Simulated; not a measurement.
Values are calculated unless marked as measured or tabulated.
Species: Mo4+. Configuration: [Kr] 4d2. Level of theory: Dirac Kohn-Sham, PBE, spin-unpolarised, spherical densities, finite nucleus; open shells fill j = l - 1/2 first; Fermi nuclear charge, rms radius 4.4091 fm (a radial shooting solver on a logarithmic mesh with Libxc functionals).

Unscreened Slater integrals over Kohn-Sham orbitals (hartree). Large and small components are both included. Empty in this configuration: 4d5/2.

| integral | value |
|---|---|
| F0(4d3/2,4d3/2) | 0.59628 |
| F2(4d3/2,4d3/2) | 0.30497 |
| F0(4d3/2,4p3/2) | 0.65892 |
| F2(4d3/2,4p3/2) | 0.33075 |
| G1(4d3/2,4p3/2) | 0.41519 |
| G3(4d3/2,4p3/2) | 0.25536 |
| F0(4d3/2,4p1/2) | 0.66420 |
| G1(4d3/2,4p1/2) | 0.41215 |
| F0(4d3/2,4s1/2) | 0.68213 |
| G2(4d3/2,4s1/2) | 0.30227 |
| F0(4d3/2,4d5/2) | 0.59432 |
| F2(4d3/2,4d5/2) | 0.30401 |
| G2(4d3/2,4d5/2) | 0.30390 |
| G4(4d3/2,4d5/2) | 0.20078 |
| F0(4p3/2,4p3/2) | 0.74831 |
| F2(4p3/2,4p3/2) | 0.39561 |
| F0(4p3/2,4p1/2) | 0.75644 |
| G2(4p3/2,4p1/2) | 0.39911 |
| F0(4p3/2,4s1/2) | 0.78394 |
| G1(4p3/2,4s1/2) | 0.53184 |
| F0(4p3/2,4d5/2) | 0.65618 |
| F2(4p3/2,4d5/2) | 0.32866 |
| G1(4p3/2,4d5/2) | 0.41175 |
| G3(4p3/2,4d5/2) | 0.25321 |
| F0(4p1/2,4p1/2) | 0.76492 |
| F0(4p1/2,4s1/2) | 0.79359 |
| G1(4p1/2,4s1/2) | 0.54240 |
| F0(4p1/2,4d5/2) | 0.66138 |
| G3(4p1/2,4d5/2) | 0.25084 |
| F0(4s1/2,4s1/2) | 0.82623 |
| F0(4s1/2,4d5/2) | 0.67903 |
| G2(4s1/2,4d5/2) | 0.29874 |
| F0(4d5/2,4d5/2) | 0.59238 |
| F2(4d5/2,4d5/2) | 0.30308 |
| F4(4d5/2,4d5/2) | 0.20024 |

Run time: the run behind this took 0.16 s (wall time) on one thread (processor not recorded).
